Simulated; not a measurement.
Fm XIV, configuration [Hg] 5f5 6p2.

Calculated with a radial shooting solver on a logarithmic mesh with Libxc functionals: scalar-relativistic Kohn-Sham, exchange-only LDA, spin-polarised, spherical densities, point nucleus; open shells are filled with parallel spins first (spin-orbit coupling, left out, can overturn this in heavy ions).

Energy parts (hartree):
| part | energy |
|---|---|
| total | -34658.2834 |
| kinetic | 42603.3332 |
| electron-nucleus | -88690.3413 |
| Hartree | 11943.3248 |
| exchange | -514.6002 |

Orbitals (lengths in bohr, moments of r in powers of bohr; r(max) is where P^2 peaks):
orbital,occ.,eigenvalue (hartree),r(max),<r^4>,<1/r>
1s up,1,-5260.043,0.006893,1.230e-07,144.9
1s down,1,-5260.036,0.006893,1.230e-07,144.9
2s up,1,-1023.638,0.04217,0.00001613,34.14
2s down,1,-1023.632,0.04217,0.00001613,34.14
2p up,3,-822.5932,0.03709,0.00001626,26.90
2p down,3,-822.5857,0.03709,0.00001626,26.90
3s up,1,-271.8153,0.1202,0.0005683,12.45
3s down,1,-271.7724,0.1202,0.0005682,12.45
3p up,3,-217.1451,0.1254,0.0007316,10.45
3p down,3,-217.0998,0.1254,0.0007315,10.45
3d up,5,-176.1430,0.1029,0.0005721,9.591
3d down,5,-176.1053,0.1029,0.0005719,9.592
4s up,1,-78.99413,0.2665,0.01101,5.457
4s down,1,-78.95933,0.2666,0.01100,5.456
4p up,3,-61.21065,0.2895,0.01611,4.667
4p down,3,-61.17697,0.2895,0.01609,4.667
4d up,5,-45.59991,0.2919,0.01973,4.211
4d down,5,-45.56270,0.2919,0.01968,4.212
4f up,7,-29.82424,0.2490,0.01987,3.875
4f down,7,-29.77588,0.2491,0.01977,3.876
5s up,1,-24.93370,0.5408,0.1733,2.543
5s down,1,-24.79365,0.5401,0.1717,2.551
5p up,3,-19.14632,0.6054,0.2868,2.167
5p down,3,-18.97724,0.6043,0.2835,2.175
5d up,5,-13.66739,0.6702,0.4934,1.854
5d down,5,-13.47325,0.6683,0.4859,1.863
6s up,1,-9.97901,1.068,2.442,1.230
6s down,1,-9.73316,1.065,2.457,1.229
5f up,5,-8.42529,0.7702,1.159,1.477
5f down,0,-8.20323,0.7656,1.145,1.486
6p up,2,-8.13636,1.223,4.177,1.054
6p down,0,-7.89852,1.223,4.275,1.049
6d up,0,-6.27153,1.430,7.875,0.8953
6d down,0,-6.06280,1.437,8.293,0.8817
7s up,0,-5.35526,1.926,21.06,0.7097
7s down,0,-5.21898,1.947,22.34,0.6958

The highest occupied level is 6p up at -221.40 eV. The configuration is held as typed, so some empty levels lie below it. The density falls to 0.001 e/bohr^3 at r = 2.39 bohr. Summed over all electrons, <r^2> = 23.58 bohr^2, which gives a Langevin (diamagnetic) susceptibility term of -18.7 x 10^-6 cm^3/mol.

Timing: the calculation behind this took 0.39 s of wall time on one thread (processor not recorded).
